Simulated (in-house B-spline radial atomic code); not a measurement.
## Ionising the francium ion Fr¹¹⁺ with different functionals

Computed with a B-spline radial code for spherical atoms: four-component Dirac-Coulomb Hamiltonian, Fermi nucleus of rms radius 5.6951 fm, spin-restricted, spherical fractional occupations for the functionals. The ionisation energy is the difference of two self-consistent energies, [Xe] 4f14 5d8 → [Xe] 4f14 5d7, without Breit or QED terms; ε is the level of the shell that loses the electron (mean over j). The electron is taken from both j subshells in proportion to 2j + 1, so the result is a j average, not the step between ground levels.

| method | rung | ΔSCF (eV) | -ε(5d) (eV) |
| --- | --- | --- | --- |
| relativistic LDA | LDA | 226.63 | 215.29 |
| PBE | GGA | 226.44 | 215.11 |
| PBEsol | GGA | 226.45 | 215.12 |
| RPBE | GGA | 226.41 | 215.08 |

Problem. How do they compare with the NIST value?

Solution. NIST lists 222 eV ± 2.5 (tabulated theory, ground level to ground level). Errors run from +4.31 to +4.53 eV; all lie within about twice that uncertainty, so the table can't rank the methods.

Cost: 4 timed runs behind this needed 2 to 2.5 s of wall time each, on one thread (processor not recorded).
